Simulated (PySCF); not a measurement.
C2H9AlO, neutral, multiplicity 1.

```xyz
13

Al     0.3948    -0.2628    -0.2046
H      1.7946    -0.0786    -0.9840
C      0.4654    -0.3864     1.7712
H      1.2093     0.2873     2.2344
H      0.7454    -1.4084     2.0845
H     -0.5124    -0.1832     2.2465
C     -1.0771    -1.1644    -1.1508
H     -2.0468    -1.0259    -0.6408
H     -0.9009    -2.2541    -1.2047
H     -1.1963    -0.8142    -2.1909
O     -0.1171     1.7285    -0.2955
H     -0.1268     2.1307     0.5851
H      0.5090     2.2389    -0.8288
```

Coordinates come from a ωB97X-D3(BJ)/def2-SVP optimisation. The structure was generated by enumeration; whether it is a known compound was not checked.

All values below come from B3LYP/pcSseg-1 (PySCF). Non-relativistic, no solvent.

Computed absolute GIAO shielding of each atom: isotropic value and principal components (ppm):
```
atom  σ(iso)    σ11    σ22    σ33  span
----  ------  -----  -----  -----  ----
Al1    364.3  331.1  357.2  404.6  73.5
H2      27.1   24.2   25.4   31.6   7.3
C3     189.4  183.9  189.0  195.3  11.4
H4      32.2   28.3   29.5   38.8  10.5
H5      31.9   27.8   28.9   38.9  11.1
H6      32.1   28.8   29.7   38.0   9.2
C7     189.2  185.1  187.3  195.3  10.2
H8      31.9   28.1   29.8   38.0   9.8
H9      32.1   28.1   29.1   38.9  10.8
H10     31.9   27.9   29.1   38.5  10.6
O11    299.2  262.5  300.1  335.0  72.4
H12     29.0   20.9   25.5   40.5  19.5
H13     28.5   20.7   23.3   41.5  20.8
```
